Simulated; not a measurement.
The numbers below are computed, except where a source is named.
The mean radii <r> (bohr) of the occupied orbitals of an atom or ion are listed with their occupations. Level of theory: Dirac Kohn-Sham, PBE, spin-unpolarised, spherical densities, point nucleus (a radial shooting solver on a logarithmic mesh with Libxc functionals).

| orbital | occ. | <r> |
|---|---|---|
| 1s1/2 | 2 | 0.01320 |
| 2s1/2 | 2 | 0.05462 |
| 2p1/2 | 2 | 0.04412 |
| 2p3/2 | 4 | 0.05464 |
| 3s1/2 | 2 | 0.1415 |
| 3p1/2 | 2 | 0.1328 |
| 3p3/2 | 4 | 0.1510 |
| 3d3/2 | 4 | 0.1300 |
| 3d5/2 | 6 | 0.1353 |
| 4s1/2 | 2 | 0.2909 |
| 4p1/2 | 2 | 0.2867 |
| 4p3/2 | 4 | 0.3154 |
| 4d3/2 | 4 | 0.3037 |
| 4d5/2 | 6 | 0.3115 |

Name the element and its charge. Open shells, if any, are shared by 2j + 1.

Answer. Z = 94, plutonium, charge +48: Pu48+ in [Kr] 4d10. The 1s radius gives Z: for a bare nucleus <r> = (2 gamma + 1)/(2Z) with gamma = sqrt(1 - (Z/c)^2), 0.01306 bohr for Z = 94, and screening makes it slightly larger (0.01320 here). The occupations add up to 46, and the charge is Z minus that.

Run time: the calculation behind this needed 0.14 s on one thread (processor not recorded).
